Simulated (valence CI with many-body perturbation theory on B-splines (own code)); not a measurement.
# Valence orbitals of Bh XCIII

Calculated by relativistic CI+MBPT: five valence electrons over a frozen Dirac-Fock core [Ne], radial functions for each j: 11 s, 11 p, 10 d, 8 f, 5 g, 2 h, with the one-electron correlation potential Σ1, the two-electron term Σ2, the three-electron term Σ3, Breit, model QED; selected CI, second order for the rest, scaled by the run's own slope (own B-spline code, finite nucleus).

No measured spectrum was set against this ion. As an estimate, large intervals hold to a few tenths of a per cent, small ones and those within an open d or f shell to about a per cent. Among the levels kept, up to 3900 cm⁻¹ of a level comes from second order outside the variational space, and about a tenth of that is noise between levels of different J, which matters for small intervals.

These are the spectroscopic orbitals of the CI (the correlating ones are not listed), shaped by the core and the other valence electrons. h is the expectation value of the core's Dirac-Fock operator, without the valence repulsion; Σ1 is computed up to l = 3 at one energy for each symmetry, that of its lowest orbital but kept below the first core excitation, so for empty shells it is not the orbital's own correlation shift; Breit and QED include the response of the core.

```tsv
Orbital	h (hartree)	Σ1 (cm⁻¹)	Breit (cm⁻¹)	QED (cm⁻¹)	⟨r⟩ (bohr)
3s1/2	-662.36	-9759	202566	176829	0.1095
4s1/2	-353.53	-3233	75466	69214	0.2079
5s1/2	-218.67	-1473	35116	33417	0.3391
6s1/2	-148.3	-799	19367	18611	0.5023
7s1/2	-107.08	-483	11795	11398	0.6978
8s1/2	-80.907	-314	7710	7477	0.9255
3p1/2	-651.65	-13495	341963	42642	0.1011
4p1/2	-349.17	-4477	127888	16451	0.2007
5p1/2	-216.53	-2057	58742	7966	0.3327
6p1/2	-147.1	-1121	32465	4445	0.4969
7p1/2	-106.34	-679	19801	2726	0.6934
8p1/2	-80.417	-442	12958	1791	0.9220
3p3/2	-563.23	-8328	132800	40952	0.1196
4p3/2	-313.17	-3068	52955	16769	0.2256
5p3/2	-198.57	-1476	31714	8401	0.3643
6p3/2	-136.91	-826	17988	4791	0.5351
7p3/2	-100.02	-509	11169	2985	0.7382
8p3/2	-76.231	-336	7408	1984	0.9732
3d3/2	-552.07	-11578	128134	-727	0.1008
4d3/2	-308.89	-3437	48513	433	0.2084
5d3/2	-196.48	-1559	23504	364	0.3482
6d3/2	-135.72	-851	13175	251	0.5202
7d3/2	-99.286	-518	8127	172	0.7245
3d5/2	-535.01	-8331	59967	6632	0.1060
4d5/2	-301.54	-2433	21790	3333	0.2148
5d5/2	-192.69	-1106	11045	1810	0.3560
6d5/2	-133.54	-606	6185	1076	0.5294
7d5/2	-97.909	-370	3817	687	0.7352
4f5/2	-299.48	-2498	4582	-956	0.1855
5f5/2	-191.66	-1235	3181	-474	0.3276
6f5/2	-132.95	-700	1908	-268	0.5018
7f5/2	-97.541	-435	1272	-166	0.7083
4f7/2	-296.28	-2182	1710	710	0.1888
5f7/2	-190.01	-1065	1166	378	0.3313
6f7/2	-131.99	-601	661	224	0.5061
7f7/2	-96.936	-373	440	143	0.7132
5g7/2	-189.8		102	-274	0.2903
6g7/2	-131.86		102	-160	0.4653
7g7/2	-96.859		76.8	-101	0.6728
5g9/2	-188.84		31.2	213	0.2926
6g9/2	-131.31		30.8	124	0.4679
7g9/2	-96.507		21.9	78.2	0.6757
6h9/2	-131.28				0.4149
6h11/2	-130.91				0.4168
```

Among the shells of the start configuration 3s2 3p3, Σ1 is largest in size for 3p1/2, where it is 0.0094 % of h.

Lowest root of each symmetry, sizes in configuration state functions:

```tsv
J	Parity	Roots	Reference	Variational	Second order	Change by selected CI (cm⁻¹)	Change by second order (cm⁻¹)
1/2	even	18	96	31999	393761	-32232	-872
3/2	even	26	152	31996	774047	-41876	-1140
5/2	even	22	157	31992	690834	-40832	-1597
7/2	even	14	116	31992	701140	-34927	-2045
9/2	even	7	74	31975	553485	-34236	-1429
11/2	even	2	33	32000	406208	-28926	-574
13/2	even	1	13	31999	246121	-34565	-268
1/2	odd	20	84	31996	508501	-29737	-964
3/2	odd	31	138	31990	680058	-32427	-1212
5/2	odd	27	139	31999	1042649	-27003	-2172
7/2	odd	20	108	31991	901446	-34444	-2567
9/2	odd	10	63	31992	654265	-31930	-1567
11/2	odd	3	30	31990	523275	-27967	-802
```

Timing: the calculation behind this needed 2.5 min of wall time on one thread of Arm Neoverse V1. The host was shared, so the time is rough.
